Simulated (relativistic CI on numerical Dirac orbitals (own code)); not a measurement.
# Sensitivity of the levels of Md XVI to α and to the nuclear radius

Calculated at this level of theory: Dirac-Coulomb-Breit CI, orbitals from a KLI potential per configuration, derivatives by finite differences, unscaled Slater integrals, QED left out (own radial code, finite nucleus).

Configuration list (outside the closed core [Xe] 4f14 5d10 6s2): 5f6, 5f5 7s, 5f4 7s2. The list is cut by size and lacks configurations that can hold low levels.

With x = (α/α₀)² − 1 an excitation energy changes as ω = ω₀ + qx; K = 2q/ω₀ is the relative enhancement. Terms are leading LS components, so labels can repeat. The field-shift factor is F = δν/δ⟨r²⟩ for the transition from the lowest level.

Lowest level 5f6 5D_0.

| Level | ω₀ (cm⁻¹) | q (cm⁻¹) | K | F (GHz/fm²) |
| --- | --- | --- | --- | --- |
| 5f6 7F_1 | 9238.5 | 16000 | 3.46 | 9.27 |
| 5f6 7F_2 | 16894.7 | 25690 | 3.04 | 15.1 |
| 5f6 7F_3 | 22815.4 | 30820 | 2.7 | 18.4 |
| 5f6 7F_4 | 27505.1 | 33540 | 2.44 | 20.2 |
| 5f6 7F_0 | 30733.2 | 25640 | 1.67 | 16.5 |
| 5f6 7F_5 | 30919.4 | 33750 | 2.18 | 20.7 |
| 5f6 7F_6 | 31509.6 | 25270 | 1.6 | 16.4 |
| 5f6 5D_1 | 42097.0 | 32270 | 1.53 | 21.1 |
| 5f6 5L_6 | 42509.3 | 23030 | 1.08 | 16.4 |
| 5f6 3F_2 | 48946.0 | 18520 | 0.757 | 14.6 |
| 5f6 5H_3 | 51197.4 | 20820 | 0.813 | 16 |
| 5f6 5D_2 | 51998.4 | 35210 | 1.35 | 23.6 |
| 5f6 5L_7 | 52899.5 | 28260 | 1.07 | 20.2 |

At this charge energies of transitions that change n are usually good to better than 1 %, and those within a shell (Δn = 0) to a few per cent. Terms inside the open d or f shell come out 10 to 20 % too wide with unscaled integrals. Levels and lines within the n = 5 or 6 shells can be off by up to 10 % or somewhat more, and those that change n by about 2 %, since core polarisation is missing.
